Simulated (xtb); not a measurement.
In7Sb7H20 nanodot (charge 0, multiplicity 1), GFN2-xTB in xtb. Convergence was not reached.

```
xtb start.xyz --ohess tight --gfn 2 --chrg 0 --uhf 0 --iterations 400

# start.xyz
34

Sb    -2.429000     0.811000     0.811000
In    -0.809000    -0.809000     2.431000
In    -0.809000     2.431000    -0.809000
Sb     0.811000    -2.429000     0.811000
Sb     0.811000     0.811000    -2.429000
In     2.431000    -0.809000    -0.809000
In    -4.049000    -0.809000    -0.809000
Sb    -2.429000    -2.429000    -2.429000
In    -0.809000    -4.049000    -0.809000
In    -0.809000    -0.809000    -4.049000
Sb     0.811000     0.811000     4.051000
Sb     0.811000     4.051000     0.811000
In     2.431000     2.431000     2.431000
Sb     4.051000     0.811000     0.811000
H     -3.433600     1.815600     1.815600
H     -1.830900    -1.830900     3.452900
H     -1.830900     3.452900    -1.830900
H      1.815600    -3.433600     1.815600
H      1.815600     1.815600    -3.433600
H      3.452900    -1.830900    -1.830900
H     -5.070900     0.212900    -1.830900
H     -5.070900    -1.830900     0.212900
H     -3.433600    -3.433600    -3.433600
H      0.212900    -5.070900    -1.830900
H     -1.830900    -5.070900     0.212900
H      0.212900    -1.830900    -5.070900
H     -1.830900     0.212900    -5.070900
H     -0.193600     1.815600     5.055600
H      1.815600    -0.193600     5.055600
H     -0.193600     5.055600     1.815600
H      1.815600     5.055600    -0.193600
H      3.452900     3.452900     3.452900
H      5.055600    -0.193600     1.815600
H      5.055600     1.815600    -0.193600
```

The last lines of the output:

```
        37        2.0000           -0.7842382             -21.3402
        38        1.9995           -0.7611707             -20.7125 (HOMO)
        39        0.0005           -0.7455848             -20.2884 (LUMO)
        40                         -0.7276018             -19.7991
        41                         -0.7132279             -19.4079
        42                         -0.6966680             -18.9573
        43                         -0.6944433             -18.8968
       ...                                ...                  ...
       146                          5.5993420             152.3659
      -------------------------------------------------------------
                  HL-Gap            0.0155859 Eh            0.4241 eV
             Fermi-level           -0.7533778 Eh          -20.5005 eV


         :::::::::::::::::::::::::::::::::::::::::::::::::::::
         ::                     SUMMARY                     ::
         :::::::::::::::::::::::::::::::::::::::::::::::::::::
         :: total energy             -95.451274251295 Eh    ::
         :: gradient norm             14.260176739921 Eh/a0 ::
         :: HOMO-LUMO gap              0.424112790462 eV    ::
         ::.................................................::
         :: SCC energy               -95.528201703623 Eh    ::
         :: -> isotropic ES          -83.659958122663 Eh    ::
         :: -> anisotropic ES         -1.634488829425 Eh    ::
         :: -> anisotropic XC         -1.086110569477 Eh    ::
         :: -> dispersion             -0.066548387851 Eh    ::
         :: repulsion energy           0.076927452328 Eh    ::
         :: add. restraining           0.000000000000 Eh    ::
         :: total charge              -0.000000000003 e     ::
         :::::::::::::::::::::::::::::::::::::::::::::::::::::

last geometry written to: xtblast.xyz

########################################################################
[ERROR] Program stopped due to fatal error
-7- Geometry optimization failed
-6- xtb_geoopt: Trying to recover from failed geometry optimization
-5- xtb_geoopt: Geometry optimization did not converge
-4- optimizer_ancopt: Could not relax/optimize structure
-3- optimizer_relax: SCF not converged, aborting...
-2- xtb_calculator_singlepoint: Electronic structure method terminated
-1- scf: Self consistent charge iterator did not converge
########################################################################
```
